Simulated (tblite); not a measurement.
Species: C₉H₇ (doublet state).
Structure used (GFN2-xTB), in Å, numbered top down from 1:
```
atom  x, y, z in Å
C1     1.6801   -2.7314   -2.0800
C2     1.2782   -1.7512   -1.4539
C3     0.7921   -0.7527   -0.7696
C4     0.4022    0.3243   -0.1136
C5     1.2373    1.4737   -0.1636
C6     1.9743    2.4193   -0.2364
C7    -0.8466    0.3804    0.6568
C8    -1.2046    1.4813    1.3134
C9    -1.6690   -0.8718    0.6487
H10    2.0707   -3.5321   -2.6310
H11    2.6067    3.2547   -0.2902
H12   -2.1190    1.5258    1.8805
H13   -0.5963    2.3698    1.3037
H14   -1.0963   -1.7013    1.0639
H15   -2.5764   -0.7415    1.2324
H16   -1.9408   -1.1383   -0.3726
```

Computed geometry: GFN2-xTB, gas phase. This method treats the open shell by occupation alone, without spin polarisation.

Take the most abundant isotopes and a rigid rotor. The values belong to one conformer with, in the numbering `[CH:1]#[C:2]/[C:3]=[C:4](\[C:5]#[CH:6])[C:7](=[CH2:8])[CH3:9]`, C3–C4–C7–C8 180°.

Problem. Give the principal moments of inertia and the rotational constants in MHz.

Solution. Ia = 232.23, Ib = 401.11, Ic = 630.22 u·Å²; 505379 MHz·u·Å²/I gives A = 2176, B = 1260, C = 801.9 MHz.

Problem. What kind of rotor is it?

Solution. An asymmetric top: κ = (2 × 1260 − 2176 − 801.9)/(2176 − 801.9) = -0.33.

Problem. Is it planar, by Δ = Ic − Ia − Ib?

Solution. Not planar: Δ = Ic − Ia − Ib = -3.12 u·Å². For a rigid frame Δ = −2 Σ m c², so Σ m c² = 1.56 u·Å² lies off the ab plane, practically all of it from hydrogen. The atom farthest from that plane is 0.88 Å away.

Problem. Estimate the classical rotational partition function at 100 K, 200 K and 500 K.

Solution. Point group Cs, symmetry number σ = 1; q = (√π/σ)·√((kT/h)³/(ABC)), k/h = 20836.6 MHz/K: 114000 at 100 K, 322000 at 200 K, 1270000 at 500 K.

For this open shell read J as N, the rotation without spin; fine and hyperfine splittings come on top. Its GFN2-xTB frequencies are all real (lowest 29 cm⁻¹). Constants of a rigid frame at the computed geometry: no zero-point averaging, no centrifugal distortion.

On one thread, Arm Neoverse V2 (aarch64), shared host with 96 logical CPUs at a one-minute load of 64, this took 0.4 s. These figures are those of the optimisation.
